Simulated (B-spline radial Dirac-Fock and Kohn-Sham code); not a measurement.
# Scattering functions of Hs

System: the Hs atom, configuration 1s2 2s2 2p6 3s2 3p6 3d10 4s2 4p6 4d10 4f14 5s2 5p6 5d10 5f14 6s2 6p6 6d6 7s2 (predicted ground configuration).

Calculated with a radial atomic solver, using relativistic Hartree-Fock (Dirac-Fock) wave functions, averaged over the configuration. f₀ is the Fourier transform of the spherical electron density, S the Waller-Hartree incoherent function, and s = sin θ/λ.

```tsv
s (Å⁻¹)	f₀	S
0	108.000	0.000
0.05	106.521	1.836
0.1	102.700	5.577
0.15	97.743	9.202
0.2	92.538	12.553
0.25	87.474	15.791
0.3	82.668	18.848
0.35	78.144	21.677
0.4	73.912	24.320
0.45	69.974	26.826
0.5	66.330	29.212
0.6	59.889	33.623
0.7	54.470	37.610
0.8	49.912	41.294
0.9	46.061	44.726
1	42.775	47.912
1.1	39.937	50.872
1.2	37.447	53.643
1.4	33.195	58.695
1.6	29.565	63.041
1.8	26.343	66.632
2	23.477	69.595
2.5	17.997	75.493
3	14.766	80.410
3.5	12.872	84.621
4	11.453	88.049
5	8.890	92.877
6	6.880	96.087
```

f₀ starts at the number of electrons, 108, and has fallen to half at s ≈ 0.71 Å⁻¹. The sum of ⟨r²⟩ over the electrons is 83.60 bohr². It fixes the forward electron scattering factor, f_e(0) = (a₀/3)Σ⟨r²⟩ = 14.747 Å.
